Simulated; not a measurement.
Consider the redistribution: `C[SiH](Cl)Br` + `C[O][SnH2][NH2]` → `Cl[SiH2]Br` + `C[NH][SnH2][O]C`.

Gas-phase electronic energies from the program, PBE0-D4/def2-TZVP geometries. CCSD(T)/CBS is the MP2 limit (def2-TZVPP, def2-QZVPP) plus CCSD(T) − MP2 in def2-TZVPP, frozen cores. DFT in def2-TZVPP. B3LYP here is the variant with VWN-RPA as its local correlation; programs differ in this. Elements past krypton have def2 core potentials. For Br, Sn outer-core shells are correlated without core-valence functions, which leaves a few kJ/mol of doubt a bond. Scalar relativity is left out up to krypton. Each species was taken in one conformer, which may not be the lowest.

| level | ΔE (kJ/mol) |
| --- | --- |
| PBE-D4 | 98.8 |
| r2SCAN-D4 | 103.9 |
| ωB97M-V | 102.7 |
| PBE | 98.4 |
| B3LYP | 95.8 |
| SCS-MP2/def2-TZVPP | 97.0 |
| HF/def2-QZVPP | 91.6 |
| MP2/def2-QZVPP | 104.1 |

(1) What does CCSD(T)/CBS give? (Estimate.)

Largest T1 diagnostic among the species: 0.013.

Answers

(1) The calculation gave: +100.1 kJ/mol. The listed levels differ from it by -1.3, 3.8, 2.6, -1.7, -4.3, -3.1, -8.5, 4.0 kJ/mol.

In def2-TZVPP, CCSD(T) changes the Hartree–Fock value by +6.0 kJ/mol (the triples alone add +0.7 kJ/mol) and MP2 changes it by +11.1 kJ/mol.

CCSD(T)/CBS has its own doubt, a few kJ/mol and more with outer-core shells, so smaller differences from it don't rank the levels.

Wall-clock times of runs on species here (5 to 14 atoms): PBE-D4/def2-TZVPP single point (4 runs), 1.8 to 3.1 s each on 2 to 4 threads, plus one NVIDIA H100 GPU for one of the runs; PBE0-D4/def2-TZVP vibrational analysis (3 runs), 38 s to 2.2 min each on 2 to 4 threads. They ran on various AMD EPYC, Arm Neoverse and Intel Xeon processors (where recorded). Some hosts and some GPUs were shared, so the times are rough. The program was a development build.
